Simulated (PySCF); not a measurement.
## Core-level binding energies of B(NH2Me)Cl3

Species: B(NH2Me)Cl3, CH5BCl3N.
Z-matrix (Å and degrees, PBE0-D3(BJ)/def2-SVP geometry), rows numbered from 1:
```
B 
N   1  1.6200
C   2  1.4715  1  117.28
H   2  1.0244  1  105.46  3  -124.05
H   2  1.0244  1  105.46  3   124.14
H   3  1.0978  2  110.64  1   178.98
H   3  1.0965  2  108.16  1   -59.87
H   3  1.0961  2  108.11  1    57.82
Cl  1  1.8297  2  106.20  3    61.22
Cl  1  1.8291  2  106.31  3   -60.32
Cl  1  1.8350  2  103.23  3  -179.56
```

Computed with delta-SCF UKS SCAN, pcX-2 on the ionised atom, pcseg-1 elsewhere, spin-free X2C in PySCF. These are vertical core ionisation energies against the vacuum level, from separate self-consistent calculations with and without the core hole.

List the computed XPS lines with their assignment.

```json
{"atom(s)": "B1", "environment": "boron bonded to 3 Cl and N", "level": "B 1s", "binding energy (eV)": "198.67", "2p1/2 (eV)": "–", "count": "1"}
{"atom(s)": "Cl9/Cl10/Cl11", "environment": "chlorine bonded to B", "level": "Cl 2p3/2", "binding energy (eV)": "205.54", "2p1/2 (eV)": "207.20", "count": "3"}
{"atom(s)": "C3", "environment": "carbon bonded to N and 3 H", "level": "C 1s", "binding energy (eV)": "293.16", "2p1/2 (eV)": "–", "count": "1"}
{"atom(s)": "N2", "environment": "nitrogen bonded to B, C and 2 H", "level": "N 1s", "binding energy (eV)": "408.59", "2p1/2 (eV)": "–", "count": "1"}
{"atom(s)": "Cl9/Cl10/Cl11", "environment": "chlorine bonded to B", "level": "Cl 1s", "binding energy (eV)": "2828.13", "2p1/2 (eV)": "–", "count": "3"}
```

Which photon energy gives electrons from N 1s of N2 (atom 2) a kinetic energy of 100 eV, and what is their de Broglie wavelength?

hν = 408.59 + 100 = 508.59 eV, recoil neglected; λ = 12.264 Å/√(E/eV) = 1.23 Å.

Which effective nuclear charge Zeff reproduces each element's mean 1s value in the hydrogen-like formula E = 13.606 eV × Zeff²?

B (Z = 5): mean 198.7 eV, Zeff = 3.82, Z − Zeff = 1.18; C (Z = 6): mean 293.2 eV, Zeff = 4.64, Z − Zeff = 1.36; N (Z = 7): mean 408.6 eV, Zeff = 5.48, Z − Zeff = 1.52; Cl (Z = 17): mean 2828.1 eV, Zeff = 14.42, Z − Zeff = 2.58. Means run over the listed sites, weighted by atom count.

Topologically equivalent atoms share the value of their first member; where this conformer doesn't relate them by symmetry, their own values could differ. The 2p values aren't plain energy differences: one relaxed spin-free 2p hole is combined with a matrix within the shell (ground-state 2p orbital-energy differences and spin–orbit coupling). 2p3/2, the mean of its two sublevels, lies a third of the splitting below the shell's mean and 2p1/2 two thirds above it; the statistical areas are 2:1. 2p1/2 minus 2p3/2 (ligand field included): Cl 1.65 eV. Isolated species at its PBE0-D3(BJ)/def2-SVP geometry, gas phase.

Timing: the PySCF run behind this (11 atoms in its input) needed 60 s of wall time on one thread of AMD EPYC, with a peak memory of 0.57 GiB. The host was shared, so the time is rough.
